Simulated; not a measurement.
Two structures of CH₅FO₂Si, singlet, reached by relaxing down either side of one saddle point (PBE0-D4/def2-TZVP). Energies are electronic, without zero-point energy. Program: an electronic-structure code. Basis: def2-TZVPP and def2-QZVPP. Cores are frozen in the correlated methods. Extrapolation: Hartree–Fock as exp(−7.88 √X), correlation as X^−2.97. First:

Si1  (-0.204, 0.093, 0.676)
F2  (-1.792, -0.827, -2.057)
C3  (1.162, 0.150, -0.542)
H4  (0.771, -0.145, -1.517)
O5  (-1.655, -0.288, 0.404)
O6  (0.342, 0.515, 2.137)
H7  (1.966, -0.526, -0.241)
H8  (1.578, 1.159, -0.596)
H9  (-1.869, -0.651, -1.118)
H10  (-0.299, 0.518, 2.855)
(Å)

Second:

Si1  (-0.027, 0.346, 0.663)
F2  (-0.718, -1.217, -1.856)
C3  (1.199, 0.307, -0.516)
H4  (0.090, -0.903, -1.429)
O5  (-1.608, 0.475, 0.349)
O6  (0.193, 0.052, 2.233)
H7  (2.220, 0.088, -0.229)
H8  (1.075, 0.878, -1.430)
H9  (-1.847, 0.166, -0.536)
H10  (-0.578, -0.192, 2.751)
(Å)

Which bonds change from the first to the second?

CH₄O₂Si ([CH3][Si]([O])[OH]) + HF → CH₄O₂Si ([CH2][Si]([OH])[OH]) + HF; bonds formed: F2–H4, O5–H9; bonds broken: F2–H9, C3–H4.

Give the saddle point's structure and its height above each. (Judge from chemistry; the value comes from the calculation.)

Computed: 33.98 kcal/mol above the first and 7.92 kcal/mol above the second (CCSD(T) at an estimated basis limit (MP2 extrapolated from triple and quadruple zeta, plus CCSD(T) − MP2 in triple zeta)).
```tsv
atom	x (Å)	y (Å)	z (Å)
Si1	-0.0783	0.2769	0.6702
F2	-0.8643	-0.9128	-1.8175
C3	1.1041	0.1478	-0.6109
H4	0.1802	-0.5865	-1.3461
O5	-1.6164	0.1883	0.2770
O6	0.1955	0.2317	2.2529
H7	2.0946	-0.2106	-0.3466
H8	1.1368	1.0262	-1.2570
H9	-1.6017	-0.2246	-0.6589
H10	-0.5505	0.0636	2.8368
```

The search had been set up for a 1,2-elimination (forming F2–H4, breaking Si1–F2, C3–H4); from that guess it ended on this step instead.

T1 diagnostic: at most 0.015.

Labels in which every atom is bracketed show which atoms are joined, not bond orders.

For scale, one of the runs: CCSD(T)/def2-TZVPP, 236 basis functions, launched by `dft run in.yaml --threads 4 --pin off --events-out ev --progress --plain --max-ram 9574MiB`. Hardware: 4 CPU threads of an Arm Neoverse V1, shared host. Wall time 2.8 min; peak host memory 4.6 GiB.
